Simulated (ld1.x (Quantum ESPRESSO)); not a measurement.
**Transferability test, TM potential for Cm**

Cm (Z = 96), norm-conserving Troullier–Martins (Kleinman–Bylander form), made with ld1.x (Quantum ESPRESSO) 7.5 (BP86, scalar-relativistic). Core [Rn], reference 5f6 6d2 7s2 7p0. Waves: 7s (bound): rc 3.35 bohr; 7p (bound, empty): rc 3.30 bohr; 5f (bound): rc 0.95 bohr; 6d (bound): rc 3.35 bohr. Local part: the d channel. Core correction: a·sin(br)/r model core inside 0.65 bohr.

Energies are relative to the spin-unpolarised reference configuration 5f6 6d2 7s2 7p0; without spin polarisation the order of configurations can differ from experiment. Not all tests gave a result: 4 of 7 tests not solved or not reliable. Left out of the table: 5f7 6d1 7s2 7p0 (solver errors, printed error -719 eV); 5f6 6d1 7s2 7p0 (solver errors, printed error -558 eV); 5f7 6d1 7s1.5 7p0 (solver errors, printed error -715 eV); 5f7 6d2 7s1 7p0 (solver errors, printed error -727 eV).

```tsv
valence configuration	charge	ΔE all-electron (eV)	error AE − PS (meV)
5f7 6d1 7s1 7p0	+1	1.067	-711
5f7 6d1 7s0 7p0	+2	14.050	-759
5f7 6d0 7s2 7p1	0	-4.868	-503
```

Levels in the configuration 5f7 6d1 7s1 7p0:

```
level  all-electron (eV)  pseudo (eV)
   5f            -13.336      -11.757
   6d             -8.003       -7.755
   7s            -10.090      -10.018
```

Note: ghost state, extra bound levels that the all-electron valence spectrum of the same l lacks: s at -13.2 eV. A true bound ghost makes a file unfit for plane-wave use.

The calculation behind this took 4.1 s (wall time) on one thread (processor not recorded).
